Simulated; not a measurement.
Program: an electronic-structure code.

input.yaml

```yaml
crystal:
  periodic: [false, false, false]
  atoms:
    - { symbol: Sn, position_ang: [0.352966, -0.017322, 0.031269] }
    - { symbol: O, position_ang: [0.742855, -0.128001, 1.967859] }
    - { symbol: H, position_ang: [-0.024965, -0.169366, 2.533306] }
    - { symbol: H, position_ang: [1.895845, 0.051961, -0.674398] }
    - { symbol: H, position_ang: [-0.562733, 1.393534, -0.268649] }
    - { symbol: H, position_ang: [-0.514269, -1.412206, -0.438887] }
basis:
  gaussian: { orbitals: def2-SVP }
hamiltonian:
  xc: { name: BHLYP }
  dispersion: d4
neb:
  order_check: false
  images: 5
  f_tol: 0.03
  max_iterations: 8
  optimiser: cg
  climbing: true
  final_atoms:
    - { symbol: Sn, position_ang: [0.23481964, 0.71858581, -0.78528845] }
    - { symbol: O, position_ang: [1.19634562, -0.07099791, 1.32868019] }
    - { symbol: H, position_ang: [0.62249165, 0.19664649, 2.04738179] }
    - { symbol: H, position_ang: [1.16156443, -1.02823189, 1.31520547] }
    - { symbol: H, position_ang: [-1.21808998, 0.92265953, 0.22887879] }
    - { symbol: H, position_ang: [-0.10743236, -1.02006203, -0.9843578] }
  initial_path: idpp
```

Command:

```bash
$ dft run input.yaml --threads 1 --pin off --max-ram 2048MiB --backend cpu --events-out ev --progress --plain --runs-dir out
```

Q: What happens when this is run?

A: The input was rejected before any iteration.

```
Error: YAML parse error: error: line 20 column 14: unknown variant `cg`, expected one of quadratic_models, fire, lbfgs
  --> <input>:20:14
   |
18 |   f_tol: 0.03
19 |   max_iterations: 8
20 |   optimiser: cg
   |              ^ unknown variant `cg`, expected one of quadratic_models, fire, lbfgs
21 |   climbing: true
22 |   final_atoms:
```

The BHLYP-D4/def2-SVP path search behind this (6 atoms in its input) lasted 0.02 s of wall time on one thread of AMD EPYC 9R45 (Zen 5). The host was shared, and the program was a development build.
